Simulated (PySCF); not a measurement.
# At⁷²⁺: ionisation energy

At⁷²⁺ [Ne] 3s2 3p1 [3p1/2^1, M_J = 1/2] → At⁷³⁺ [Ne] 3s2, as a difference of total energies. All numbers are calculated (PySCF 2.14, the two-component X2C-1e Hamiltonian, in an uncontracted even-tempered set (17 s from 27 bohr⁻², ratio 2.4; 14 p from 35 bohr⁻², ratio 2.4; 4 d from 110 bohr⁻², ratio 2.6; 4 f from 170 bohr⁻², ratio 2.6)). Correlated levels: 1s2 frozen; the 44 highest virtual spinors dropped. "Screened" scales the spin-orbit matrix elements by Boettger's factors to mimic the two-electron term; Breit and QED terms are absent.

```
                    method  ionisation energy (eV)
           GHF (spin-free)                  8988.6
          GMP2 (spin-free)                  8989.4
 GHF (screened spin-orbit)                  9509.4
GMP2 (screened spin-orbit)                  9509.3
```

Breit and QED terms and the two-electron picture change are absent.

The spin-free rows lack the spin-orbit shift.

For comparison: 9500 ± 70 eV (theoretical estimate listed by NIST; NIST Atomic Spectra Database, ionization energies).
